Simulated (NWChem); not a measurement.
System: CH$_{8}$AsB; SMILES of its parts BC.[AsH3]

Here is an NWChem input.

```
start job
memory heap 200 mb stack 900 mb global 1100 mb
geometry units angstroms noautosym nocenter noautoz
  B      0.704380    -1.161710    -0.000574
  H      1.384485    -1.086523    -1.017599
  H      1.384123    -1.085055     1.016591
  C     -0.485017    -2.244203     0.000029
  H     -0.024074    -3.246856     0.001070
  H     -1.133248    -2.203061    -0.891215
  H     -1.133818    -2.201499     0.890786
  As    -0.098063     0.769852    -0.002050
  H     -0.978002     1.227297     1.140907
  H     -0.980049     1.224773    -1.144438
  H      0.884400     1.915631    -0.004222
end
basis spherical
  * library 6-31g*
end
dft
  xc xcamb88 1.00 lyp 0.81 vwn_5 0.19 hfexch 1.00
  cam 0.33 cam_alpha 0.19 cam_beta 0.46
  iterations 150
end
property
  efieldgrad
end
task dft property
```

Parts of the log:

```
             Northwest Computational Chemistry Package (NWChem) 7.3.0
             --------------------------------------------------------

                             Geometry "geometry" -> ""
                             -------------------------

 Output coordinates in angstroms (scale by  1.889725989 to convert to a.u.)

  No.       Tag          Charge          X              Y              Z
 ---- ---------------- ---------- -------------- -------------- --------------
    1 B                    5.0000     0.70438000    -1.16171000    -0.00057400
    2 H                    1.0000     1.38448500    -1.08652300    -1.01759900
    3 H                    1.0000     1.38412300    -1.08505500     1.01659100
    4 C                    6.0000    -0.48501700    -2.24420300     0.00002900
    5 H                    1.0000    -0.02407400    -3.24685600     0.00107000
    6 H                    1.0000    -1.13324800    -2.20306100    -0.89121500
    7 H                    1.0000    -1.13381800    -2.20149900     0.89078600
    8 As                  33.0000    -0.09806300     0.76985200    -0.00205000
    9 H                    1.0000    -0.97800200     1.22729700     1.14090700
   10 H                    1.0000    -0.98004900     1.22477300    -1.14443800
   11 H                    1.0000     0.88440000     1.91563100    -0.00422200

 Effective nuclear repulsion energy (a.u.)     178.3342267529

                              NWChem Property Module
                              ----------------------

  itol2e modified to match energy
  convergence criterion.

                                 NWChem DFT Module
                                 -----------------

 Summary of "ao basis" -> "ao basis" (spherical)
 ------------------------------------------------------------------------------
       Tag                 Description            Shells   Functions and Types
 ---------------- ------------------------------  ------  ---------------------
 B                           6-31g*                  6       14   3s2p1d
 H                           6-31g*                  2        2   2s
 C                           6-31g*                  6       14   3s2p1d
 As                          6-31g*                 12       32   5s4p3d

  itol2e modified to match energy
  convergence criterion.

            General Information
            -------------------
          SCF calculation type: DFT
          Wavefunction type:  closed shell.
          No. of atoms     :    11
          No. of electrons :    52
           Alpha electrons :    26
            Beta electrons :    26
          Charge           :     0
          Spin multiplicity:     1
          Use of symmetry is: off; symmetry adaption is: off
          Maximum number of iterations: 150
          AO basis - number of functions:    76
                     number of shells:    40
          Convergence on energy requested:  1.00D-07
          Convergence on density requested:  1.00D-05
          Convergence on gradient requested:  5.00D-04

              XC Information
              --------------
                     Hartree-Fock (Exact) Exchange  1.000
                   CAM-Becke88 Exchange Functional  1.000
                      VWN V Correlation Functional  0.190 local
              Lee-Yang-Parr Correlation Functional  0.810

           Range-Separation Parameters
           ---------------------------
           Alpha           :  0.19
           Beta            :  0.46
           Gamma           :  0.33
           Short-Range HF  :     F

[...]

          -----------------------
          Electric field gradient
          -----------------------

 1 a.u. = 0.324123 10**(16) esu/cm**3  ( or statvolts/cm**2 ) = 0.97174 10**(22) v/m**2

 ------------------------------------------------------------
   Atom      X         Y         Z
 ------------------------------------------------------------
    1 B    1.33109  -2.19531  -0.00108
 ------------------------------------------------------------

 Electric field gradient in molecular frame (a.u.)
         XX             YY             ZZ             XY             XZ             YZ
 ------------------------------------------------------------------------------------------
        0.064748      -0.201039       0.136291       0.184149      -0.000152       0.000270

 Principal components (a.u.) and orientation
 of principal axis w.r.t. absolute frame                      Asymmetry parameter eta
 --------------------------------------------------------------------------------------
       -0.295239       0.158948       0.136291                       0.076741

       -0.455416       0.890279       0.000153
        0.890278       0.455416       0.000884
       -0.000717      -0.000539       1.000000

 ------------------------------------------------------------
   Atom      X         Y         Z
 ------------------------------------------------------------
    2 H    2.61630  -2.05323  -1.92298
 ------------------------------------------------------------

 Electric field gradient in molecular frame (a.u.)
         XX             YY             ZZ             XY             XZ             YZ
 ------------------------------------------------------------------------------------------
        0.011476       0.083663      -0.095140      -0.004807       0.131562       0.015839

 Principal components (a.u.) and orientation
 of principal axis w.r.t. absolute frame                      Asymmetry parameter eta
 --------------------------------------------------------------------------------------
       -0.184716       0.101513       0.083203                       0.099128

       -0.556974       0.788603      -0.260550
       -0.058868       0.275440       0.959514
        0.828441       0.549762      -0.106989

 ------------------------------------------------------------
   Atom      X         Y         Z
 ------------------------------------------------------------
    3 H    2.61561  -2.05046   1.92108
 ------------------------------------------------------------

 Electric field gradient in molecular frame (a.u.)
         XX             YY             ZZ             XY             XZ             YZ
 ------------------------------------------------------------------------------------------
        0.011569       0.083615      -0.095184      -0.004991      -0.131513      -0.016098

 Principal components (a.u.) and orientation
 of principal axis w.r.t. absolute frame                      Asymmetry parameter eta
 --------------------------------------------------------------------------------------
       -0.184711       0.101511       0.083200                       0.099136

        0.556681       0.788791      -0.260605
        0.060063       0.274669       0.959661
        0.828552      -0.549878       0.105526

 ------------------------------------------------------------
   Atom      X         Y         Z
 ------------------------------------------------------------
    4 C   -0.91655  -4.24093   0.00005
 ------------------------------------------------------------

 Electric field gradient in molecular frame (a.u.)
         XX             YY             ZZ             XY             XZ             YZ
 ------------------------------------------------------------------------------------------
        0.029427       0.028353      -0.057781       0.085358      -0.000042      -0.000060

 Principal components (a.u.) and orientation
 of principal axis w.r.t. absolute frame                      Asymmetry parameter eta
 --------------------------------------------------------------------------------------
        0.114250      -0.057781      -0.056469                       0.011481

        0.709328      -0.006847      -0.704846
        0.704879       0.007488       0.709288
       -0.000421       0.999949      -0.010138

 ------------------------------------------------------------
   Atom      X         Y         Z
 ------------------------------------------------------------
    5 H   -0.04549  -6.13567   0.00202
 ------------------------------------------------------------

 Electric field gradient in molecular frame (a.u.)
         XX             YY             ZZ             XY             XZ             YZ
 ------------------------------------------------------------------------------------------
        0.068999      -0.207881       0.138882       0.162241      -0.000166       0.000361

 Principal components (a.u.) and orientation
 of principal axis w.r.t. absolute frame                      Asymmetry parameter eta
 --------------------------------------------------------------------------------------
       -0.282720       0.143837       0.138882                       0.017525

       -0.418864       0.908049      -0.000422
        0.908048       0.418865       0.000843
       -0.000943       0.000030       1.000000

 ------------------------------------------------------------
   Atom      X         Y         Z
 ------------------------------------------------------------
    6 H   -2.14153  -4.16318  -1.68415
 ------------------------------------------------------------

 Electric field gradient in molecular frame (a.u.)
         XX             YY             ZZ             XY             XZ             YZ
 ------------------------------------------------------------------------------------------
       -0.004532       0.140694      -0.136163       0.013251      -0.202179       0.013637

[...]
```

Level: CAM-B3LYP/6-31G* (spherical d). The geometry was optimised at PBE0/def2-SVP. NWChem prints the field gradient with the sign opposite to the second derivative of the potential.
